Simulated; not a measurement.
input.yaml

```yaml
crystal:
  periodic: [false, false, false]
  atoms:
    - { symbol: Si, position_ang: [-0.423307, -0.130646, -0.780322] }
    - { symbol: H, position_ang: [-0.717648, 2.427351, 0.123551] }
    - { symbol: H, position_ang: [-0.109352, -1.439944, -1.465283] }
    - { symbol: H, position_ang: [-0.74233, 0.897333, -1.827646] }
    - { symbol: C, position_ang: [-1.888064, -0.389982, 0.374739] }
    - { symbol: H, position_ang: [-0.085424, 2.298847, 0.410182] }
    - { symbol: O, position_ang: [1.025985, 0.350708, 0.04391] }
    - { symbol: C, position_ang: [2.13855, -0.488156, 0.269882] }
    - { symbol: H, position_ang: [-1.645971, -1.162212, 1.130074] }
    - { symbol: H, position_ang: [-2.175467, 0.538748, 0.904086] }
    - { symbol: H, position_ang: [-2.76698, -0.740639, -0.20782] }
    - { symbol: H, position_ang: [3.056476, -0.047218, -0.17986] }
    - { symbol: H, position_ang: [2.322241, -0.603704, 1.36238] }
    - { symbol: H, position_ang: [2.011391, -1.510486, -0.157675] }
basis:
  gaussian: { orbitals: def2-SVP }
hamiltonian:
  xc: pbe
relax:
  f_tol: 0.03
  max_steps: 50
output:
  orbitals: {}
```

Command:

```bash
$ dft run input.yaml --threads 2 --pin off --max-ram 3072MiB --backend cpu --events-out ev --progress --plain --runs-dir out
```

Hardware: 2 threads of Intel(R) Xeon(R) Platinum 8488C (Sapphire Rapids) (shared host).

Question: Roughly how long does this run take, and how much memory?

Answer: 44 s, with a peak of 0.16 GiB, for 32 ionic steps.
